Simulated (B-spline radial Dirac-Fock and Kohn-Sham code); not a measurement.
The computed values come from a radial atomic solver: Dirac-Fock ΔSCF + Breit + QED. Correlation and solid-state effects are left out.

**Question.** Identify the element and charge state from the binding energies below (tabulated ground configuration; the least bound level is included).

```
level  binding energy (eV)
   1s              93300.0
2p1/2              16443.0
3p3/2               3500.8
3d3/2               2997.8
4f5/2                381.8
5p3/2                288.1
   5d                210.2
```

**Answer.** Po¹¹⁺: Z = 84 with 73 electrons, [Xe] 4f14 5d5. The hydrogen-like estimate √(E/Ry) = 82.8 for the K level lies 1.2 below Z (screening lowers it, relativity raises it); the outermost level, at 210.2 eV, points to the charge.

**Question.** Identify the element and charge state from the binding energies below (tabulated ground configuration; the least bound level is included).

```
level  binding energy (eV)
    K              89555.2
   L1              19266.2
   L2              18641.7
   L3              16576.2
   M1               7219.9
   M3               6443.2
 M4,5               6019.4
```

**Answer.** Tl⁵⁸⁺: Z = 81 with 23 electrons, [Ar] 3d5. The hydrogen-like estimate √(E/Ry) = 81.1 for the K level lies 0.1 above Z (screening lowers it, relativity raises it); the outermost level, at 6019.4 eV, points to the charge.

**Question.** Identify the element and charge state from the binding energies below (tabulated ground configuration; the least bound level is included).

```tsv
level	binding energy (eV)
1s	22081.3
2s	4738.5
2p	4468.3
```

**Answer.** Mo³³⁺: Z = 42 with 9 electrons, [He] 2s2 2p5. The hydrogen-like estimate √(E/Ry) = 40.3 for the K level lies 1.7 below Z (screening lowers it, relativity raises it); the outermost level, at 4468.3 eV, points to the charge.

**Question.** An atom or ion in its tabulated ground configuration has these computed binding energies (the last is its least bound level). Which is it?

```csv
level,binding energy (eV)
K,147473.4
L1,35368.8
L2,34548.9
L3,28922.0
M1,14280.7
"M2,3",12998.2
```

**Answer.** Es⁸⁶⁺: Z = 99 with 13 electrons, [Ne] 3s2 3p1. The hydrogen-like estimate √(E/Ry) = 104.1 for the K level lies 5.1 above Z (screening lowers it, relativity raises it); the outermost level, at 12998.2 eV, points to the charge.
